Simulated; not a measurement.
A set of 12 reactions (substitution), with CCSD(T)/CBS values in kJ/mol:

| reaction | ΔE |
| --- | --- |
| `C[Si]1(Br)C=N1` + `[O]=[Ta]([OH])([OH])[OH]` → `C[O][Ta](=[O])([OH])[OH]` + `Br[SiH]1C=N1` | 73.5 |
| `C=CC(=S)OC` + H₂Te → `COC(=S)[TeH]` + `C=C` | 43.9 |
| `C[CH]([SiH3])[InH2]` + `O[SiH3]` → `[SiH3]O[CH]([SiH3])[InH2]` + CH₄ | 51.4 |
| `CCCCC(=O)CC` + `CCCO` → `CCCCC(=O)OCCC` + `CC` | -61.9 |
| `[CH3][GeH2][C](=N)Cl` + `N=C(O)CO` → `COCC(=N)O` + `N=[C](Cl)[GeH3]` | 72.5 |
| `C[SiH](F)[SiH2]O` + `[AlH2][NH][AlH2]` → `C[N]([AlH2])[AlH2]` + `O[SiH2][SiH2]F` | 107.0 |
| `CC[Si](Cl)(Cl)Cl` + `[SH][SnH3]` → `CC[S][SnH3]` + `Cl[SiH](Cl)Cl` | 62.1 |
| `CCCCC(=O)CC` + H₂S → `CCC(=O)S` + `CCCC` | -16.7 |
| `CCCCC(=O)CC` + `B1CN1` → `CCN1BC1` + `CCCCC=O` | 31.3 |
| `C=CC(C)F` + `[SiH3]S` → `CC(F)S[SiH3]` + `C=C` | 25.3 |
| `[CH3][In]([CH3])[SeH]` + `C[O][Y]([CH3])[OH]` → `C[O][Y]([CH3])[O]C` + `[CH3][InH][SeH]` | 85.4 |
| `BCC(C)F` + HI → `CC(F)I` + `BC` | 14.1 |

Computed with an electronic-structure code on PBE0-D4/def2-TZVP structures; ΔE is electronic, products minus reactants. CCSD(T)/CBS is the MP2 limit (def2-TZVPP, def2-QZVPP) plus CCSD(T) − MP2 in def2-TZVPP, frozen cores. This one scheme is used for every species. Functionals use def2-TZVPP. B3LYP here is the variant with VWN-RPA as its local correlation; programs differ in this. Elements past krypton have def2 core potentials. For Br, Ge, I, In, Se, Sn, Ta, Te, Y outer-core shells are correlated without core-valence functions, which leaves a few kJ/mol of doubt a bond. Scalar relativity is left out up to krypton. Each species was taken in one conformer, which may not be the lowest.

(1) Give the mean, mean absolute and largest difference (level minus CCSD(T)/CBS, kJ/mol) for: PBE-D4, r2SCAN-D4, PBE0-D4, B3LYP-D4, ωB97X-V, ωB97M-V, PBE, r2SCAN, B3LYP, HF/def2-TZVPP, SCS-MP2/def2-TZVPP, CCSD(T)/def2-TZVPP, SCS-MP2/def2-QZVPP, MP2/CBS(def2). (Estimate.)

The largest T1 diagnostic in the set is 0.020, for `[O]=[Ta]([OH])([OH])[OH]` (customary mark 0.02).

CCSD(T)/CBS is a level of theory with its own doubt, and the functionals carry their triple-zeta basis error, so these figures describe this set and don't rank the functionals.

## Answers

(1) The program gave:
```
             level  mean  mean absolute  largest
            PBE-D4  -6.7            6.9    -18.7
         r2SCAN-D4  -4.0            6.1    -17.5
           PBE0-D4  -2.1            4.3    -11.4
          B3LYP-D4  -5.6            6.4    -14.3
           ωB97X-V  -1.6            5.8    -13.3
           ωB97M-V   0.1            4.2     11.1
               PBE  -6.9            6.9    -23.8
            r2SCAN  -4.3            6.4    -19.9
             B3LYP  -5.6            7.2    -16.7
     HF/def2-TZVPP  -0.2           11.4     30.9
SCS-MP2/def2-TZVPP  -0.7            3.0      5.6
CCSD(T)/def2-TZVPP   0.0            3.6      8.6
SCS-MP2/def2-QZVPP  -0.5            1.6      5.4
     MP2/CBS(def2)   1.6            4.7     11.3
```

Wall-clock times of runs on species here (2 to 26 atoms): PBE-D4/def2-TZVPP single point (45 runs), 0.2 to 15 s each on 2 to 4 threads, plus one NVIDIA H100 GPU for 5 of the runs; r2SCAN-D4/def2-TZVPP single point (45 runs), 0.45 to 14 s each on 2 to 4 threads, plus one NVIDIA H100 GPU for 5 of the runs; B97M-V/def2-TZVPP single point (36 runs), 0.55 to 20 s each on 2 to 4 threads, plus one NVIDIA H100 GPU for 3 of the runs; wB97M-V/def2-TZVPP single point (45 runs), 0.7 to 28 s each on 2 to 4 threads, plus one NVIDIA H100 GPU for 5 of the runs; PBE0-D4/def2-TZVP relaxation (45 runs), 0.6 to 91 s each on 2 to 4 threads, plus one NVIDIA H100 GPU for 5 of the runs; PBE0-D4/def2-TZVP vibrational analysis (34 runs), 1.5 s to 11 min each on 2 to 4 threads, plus one NVIDIA H100 GPU for one of the runs. They ran on various AMD EPYC, Arm Neoverse and Intel Xeon processors (where recorded). Some hosts and some GPUs were shared, so the times are rough. The program was a development build.
